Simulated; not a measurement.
```yaml
crystal:
  periodic: [false, false, false]
  atoms:
    - {symbol: Nb, position_ang: [-0.086464, 0.772336, 0.145550]}
    - {symbol: Nb, position_ang: [-0.440833, 2.701362, -0.131218]}
    - {symbol: Si, position_ang: [0.043228, -1.692523, 1.008697]}
    - {symbol: Si, position_ang: [0.838051, -1.466895, -1.130693]}
basis:
  gaussian: {orbitals: STO-3G, nuclear_model: gaussian}
magnetization: {spin_polarized: true, initial_magnetization: 0}
hamiltonian: {xc: {name: B2GP-PLYP}}
scf: {omitted_lower_state_checks: [starts]}
relax: {f_tol: 0.0001, max_steps: 2}
```

```sh
$ dft run in.yaml --threads 4 --pin off --events-out ev --progress --plain --max-ram 3916MiB
```

Shortened log:

```
Functional definition: B2GP-PLYP
896 factors; integrals over basis functions are off by at most 4.2e-5 eV
mean field evaluation 1: about -217824.2714 eV, gradient 4.6e1 eV
mean field evaluation 2: about -217824.2987 eV, gradient 4.6e1 eV
mean field evaluation 4: about -217832.1399 eV, gradient 5.3e1 eV
mean field evaluation 8: about -217848.8257 eV, gradient 4.0e0 eV
mean field evaluation 16: about -217849.5095 eV, gradient 4.1e-1 eV
mean field evaluation 32: about -217850.5909 eV, gradient 7.6e0 eV
mean field -217851.54370528 eV, -8005.8965660892 hartree, gradient 1.4e-6 eV, S^2 2.230001; 0 other end points of the search recorded, 0 dependent functions left out
38 core orbitals not correlated: weight in the atoms' cores, before any rotation towards them, 0.998 or more for the frozen orbitals, at most 0.000 for the correlated occupied ones
reference -217851.54380712 eV, -8005.8965698316 hartree; 17, 17 occupied and 17, 17 virtual orbitals, 896 factors
second order -13.23405257 eV of doubles, -0.00000000 eV of singles
relax step   1: F+E_penalty+E_count = -217856.30796421 eV  Δ(F+E_penalty+E_count) = +0.000e0 eV  max|allowed force component| = 2.608e0 eV/Å  Δτ_max = 0.0000 Å  (209 SCF iters, accepted)
896 factors; integrals over basis functions are off by at most 4.1e-5 eV
mean field evaluation 64: about -217852.0102 eV, gradient 2.7e-4 eV
mean field -217852.01019989 eV, -8005.9137094499 hartree, gradient 2.0e-6 eV, S^2 2.085027; 0 other end points of the search recorded, 0 dependent functions left out
38 core orbitals not correlated: weight in the atoms' cores, before any rotation towards them, 0.998 or more for the frozen orbitals, at most 0.000 for the correlated occupied ones
reference -217852.01029997 eV, -8005.9137131279 hartree; 17, 17 occupied and 17, 17 virtual orbitals, 896 factors
second order -13.75561888 eV of doubles, -0.00000000 eV of singles
relax step   2: F+E_penalty+E_count = -217856.96222269 eV  Δ(F+E_penalty+E_count) = -6.543e-1 eV  max|allowed force component| = 3.831e0 eV/Å  Δτ_max = 0.1314 Å  (177 SCF iters, accepted)
Error: geometry relaxation did not converge after 2 steps: max|allowed force component| = 3.83e0 eV/Å (threshold 1.0e-4). Raise `relax.max_steps` over both its present limit and 2, loosen `relax.f_tol`, or start from a geometry closer to equilibrium. Where this run's directory can be resumed (`checkpoint.write`), a resume goes on for up to `relax.max_steps` more
```

In this input the relaxation is allowed too few steps for its threshold. The SCF steps converged, but the relaxation ran out of steps.

The calculation behind this (4 atoms in its input) lasted 27 s of wall time on 4 threads of Arm Neoverse V2. The host was shared, so the time is rough. The program was a development build.
